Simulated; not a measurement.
Reactions of `[CH3][Sn-]1[O]C(C(F)(F)F)=CC(C(F)(F)F)=[O+]1`.

Computed with an electronic-structure code on PBE0-D4/def2-TZVP structures; ΔE is electronic, products minus reactants. CCSD(T)/CBS adds triple-zeta CCSD(T) − MP2 to the extrapolated MP2 energy (def2 sets, frozen cores). This one scheme is used for every species. DFT in def2-TZVPP. def2 core potentials past Kr. For Br, In, Sn outer-core shells are correlated without core-valence functions, which leaves a few kJ/mol of doubt a bond. Scalar relativity is left out up to krypton. Each species was taken in one conformer, which may not be the lowest.

| reaction | MP2/CBS(def2) (kcal/mol) | PBE0-D4 (kcal/mol) |
| --- | --- | --- |
| `[CH3][Sn-]1[O]C(C(F)(F)F)=CC(C(F)(F)F)=[O+]1` + `[OH][Sn][OH]` → `[OH][Sn-]1[O]C(C(F)(F)F)=CC(C(F)(F)F)=[O+]1` + `[CH3][Sn][OH]` | 4.5 | 3.7 |
| `[CH3][Sn-]1[O]C(C(F)(F)F)=CC(C(F)(F)F)=[O+]1` + `[CH3][Sn][OH]` → `[CH3][Sn][CH3]` + `[OH][Sn-]1[O]C(C(F)(F)F)=CC(C(F)(F)F)=[O+]1` | 1.4 | 1.4 |
| `[CH3][Sn-]1[O]C(C(F)(F)F)=CC(C(F)(F)F)=[O+]1` + `OB(F)Br` → `[CH3][Sn][Br]` + `O[B-]1(F)OC(C(F)(F)F)=CC(C(F)(F)F)=[O+]1` | -5.3 | -10.1 |
| `[CH3][Sn-]1[O]C(C(F)(F)F)=CC(C(F)(F)F)=[O+]1` + `[OH][Sn][Cl]` → `FC(F)(F)C1=CC(C(F)(F)F)=[O+][Sn-]([Cl])[O]1` + `[CH3][Sn][OH]` | 0.8 | 0.4 |
| `[CH3][Sn-]1[O]C(C(F)(F)F)=CC(C(F)(F)F)=[O+]1` + HCl → `FC(F)(F)C1=CC(C(F)(F)F)=[O+][Sn-]([Cl])[O]1` + CH₄ | -41.3 | -40.9 |
| `[CH3][Sn-]1[O]C(C(F)(F)F)=CC(C(F)(F)F)=[O+]1` + `CO[Si](N)(O)O` → `[OH][Sn-]1[O]C(C(F)(F)F)=CC(C(F)(F)F)=[O+]1` + `CO[Si](C)(N)O` | 5.6 | 5.3 |
| `[CH3][Sn-]1[O]C(C(F)(F)F)=CC(C(F)(F)F)=[O+]1` + H₂O → `[OH][Sn-]1[O]C(C(F)(F)F)=CC(C(F)(F)F)=[O+]1` + CH₄ | -22.6 | -22.0 |
| `[CH3][Sn-]1[O]C(C(F)(F)F)=CC(C(F)(F)F)=[O+]1` + `N#[C][In]([F])[Cl]` → `FC(F)(F)C1=CC(C(F)(F)F)=[O+][Sn-]([Cl])[O]1` + `[CH3][In]([F])[C]#N` | -16.2 | -15.4 |
| `[CH3][Sn-]1[O]C(C(F)(F)F)=CC(C(F)(F)F)=[O+]1` + `[F][Al]([F])[Cl]` → `[CH3][Sn][F]` + `FC(F)(F)C1=CC(C(F)(F)F)=[O+][Al-]([F])([Cl])[O]1` | -2.5 | -8.0 |
| `[CH3][Sn-]1[O]C(C(F)(F)F)=CC(C(F)(F)F)=[O+]1` + `COB(O)Cl` → `C[O][Sn][CH3]` + `O[B-]1(Cl)OC(C(F)(F)F)=CC(C(F)(F)F)=[O+]1` | 28.7 | 26.3 |

Question: Give the CCSD(T)/CBS values in the same order. (Estimate.)

Answer: The calculation gave: 3.9, 1.2, -6.8, 0.7, -40.1, 5.7, -22.4, -14.9, -4.6, 28.3 kcal/mol.

Largest T1 diagnostic: 0.018, for `[OH][Sn][OH]`.

Wall-clock times of runs on species here (2 to 19 atoms): PBE0-D4/def2-TZVPP single point (23 runs), 0.2 to 6.5 s each on 2 to 11 threads, plus one NVIDIA H100 GPU for 8 of the runs; CCSD(T)/def2-TZVPP single point (23 runs), 0.25 s to 2 min each on 2 to 11 threads, plus one NVIDIA H100 GPU for 12 of the runs; PBE0-D4/def2-TZVP relaxation (23 runs), 0.65 to 87 s each on 2 to 11 threads, plus one NVIDIA H100 GPU for 10 of the runs; PBE0-D4/def2-TZVP vibrational analysis (15 runs), 0.8 s to 4.8 min each on 2 to 11 threads, plus one NVIDIA H100 GPU for 2 of the runs. They ran on various AMD EPYC and Arm Neoverse processors (where recorded). Some hosts and some GPUs were shared with other jobs. The program was a development build.
